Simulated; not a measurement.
Results at the PBE0-D4/def2-TZVP geometry: HOMO–LUMO gap (B3LYP/def2-TZVPP) 5.84 eV; size of the dipole moment (PBE/def2-TZVPP) 0.54 D; HOMO energy (B3LYP/def2-TZVPP) -6.41 eV.

Each molecule was computed in one conformer, which needn't be the lowest.

Problem. Which molecule gave them?
A. `N=C(N)O[SiH3]`
B. `N[Si]1(O)CN1`
C. `CC(C)C(N)=O`
D. `NC1(O)N[SiH2]1`

Solution. D. The others give `N[Si]1(O)CN1`: 6.32, 1.79, -6.20; `CC(C)C(N)=O`: 7.40, 3.55, -6.98; `N=C(N)O[SiH3]`: 6.67, 1.98, -6.88.

B3LYP here is the variant with VWN-RPA as its local correlation; programs differ in this.

Wall times of runs on species here: PBE0-D4/def2-TZVP vibrational analysis (3 runs), 82 s to 2.5 min each. They ran on 2 to 4 threads of various AMD EPYC, Arm Neoverse and Intel Xeon processors, plus one NVIDIA H100 GPU for one of the runs. Shared hosts and GPUs; development build.
